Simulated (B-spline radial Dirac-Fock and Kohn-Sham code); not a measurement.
# Compton profile of Es⁵³⁺

System: the Es⁵³⁺ ion, [Kr] 4d10.

Input file task.json (cfg lists n, l and occupation; rrms is the nuclear radius in fm):

```json
{"items": [{
  "Z": 99,
  "q": 53,
  "cfg": [[1, 0, 2], [2, 0, 2], [2, 1, 6], [3, 0, 2], [3, 1, 6], [3, 2, 10], [4, 0, 2], [4, 1, 6], [4, 2, 10]],
  "A": 252,
  "rrms": 5.8505,
  "do": ["scatter"],
  "s": [0.0, 0.05, 0.06, 0.08, 0.1, 0.13, 0.17, 0.21, 0.27, 0.34, 0.43, 0.54, 0.68, 0.86, 1.1, 1.39, 1.76, 2.22, 2.82, 3.57, 4.52, 5.72, 7.25],
  "pz": [0, 0.1, 0.2, 0.3, 0.4, 0.5, 0.6, 0.8, 1.0, 1.2, 1.4, 1.6, 1.8, 2.0, 2.5, 3.0, 4.0, 5.0, 7.0, 10.0, 15.0, 20.0, 30.0, 40.0, 60.0, 100.0],
  "hv_scatter": [5000, 10000, 17479.3, 20000, 50000, 100000, 500000, 1000000]
}]}
```

Launch: `python xray_run.py task.json out`

The computed values come from a B-spline atomic structure program: the impulse approximation on relativistic Hartree-Fock (Dirac-Fock) wave functions, averaged over the configuration. pz is in atomic units of momentum; subshell profiles are per electron, for a selection of subshells; open shells are spread over both j values by their weights.

```tsv
pz	J total	J 4s1/2	J 4p3/2	J 4d3/2	J 4d5/2
4	1.504	0.0432	0.0543	0.0453	0.0463
5	1.402	0.0295	0.0460	0.0438	0.0447
7	1.152	0.0145	0.0265	0.0370	0.0370
10	0.7918	0.0116	0.00882	0.0202	0.0193
15	0.4611	0.00649	0.00604	0.00417	0.00392
20	0.3059	0.00179	0.00332	0.00258	0.00274
30	0.1407	0.00114	0.000501	0.00162	0.00154
40	0.07009	0.000463	0.000436	0.000550	0.000474
60	0.02340	4.63e-05	0.000171	5.66e-05	4.15e-05
100	0.005782	3.07e-05	1.48e-05	1.62e-06	< 1e-6
```

Q: What is the peak value J(0), and which subshell contributes most to it?

A: J(0) = 1.681. The 4d5/2 subshell gives the largest part, 17 %.

Mean momentum ⟨p⟩ by subshell (a.u.): 1s1/2 129, 2s1/2 45.8, 2p1/2 59.0, 2p3/2 45.1, 3s1/2 22.6, 3p1/2 26.8, 3p3/2 22.7, 3d3/2 27.2, 3d5/2 26.1, 4s1/2 13.3, 4p1/2 14.9, 4p3/2 13.4, 4d3/2 15.1, 4d5/2 14.7.
